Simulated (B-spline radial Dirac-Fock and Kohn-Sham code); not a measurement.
## Og 4f5/2: cross section and angular parameters

System: neutral oganesson in the configuration [Rn] 5f14 6d10 7s2 7p6 (predicted ground configuration); threshold 1334.6 eV (orbital energy of the model). These are calculated numbers from a B-spline atomic structure program; the model is Dirac-Hartree-Slater photoionisation with a Latter tail; cross sections with all multipoles, angular parameters from the dipole term and its interference with E2.

For linearly polarised light dσ/dΩ = σ/(4π) [1 + β P₂(cos θ) + (δ + γ cos²θ) sin θ cos φ], with θ from the polarisation vector and φ the angle between the beam and the projection of the electron momentum on the plane normal to the polarisation.

```
hν (eV)  σ (kb)      β       γ       δ
 1486.9    1040  0.556  -0.035  -0.003
   2050     464  0.565  -0.135  -0.014
   2400       ?      ?       ?       ?
   3000     168  0.908  -0.055   0.048
   3860    79.3  1.029   0.128   0.088
   4240    59.3  1.058   0.215   0.104
   4380    53.6  1.066   0.248   0.109
   4700    42.9  1.080   0.321   0.120
 8047.8    7.00  1.085   0.999   0.223
  15000   0.699  0.944   1.886   0.402
```

Q: Give the values at 2400 eV.

A: σ = 310 kb, β = 0.731, γ = -0.135, δ = 0.010.
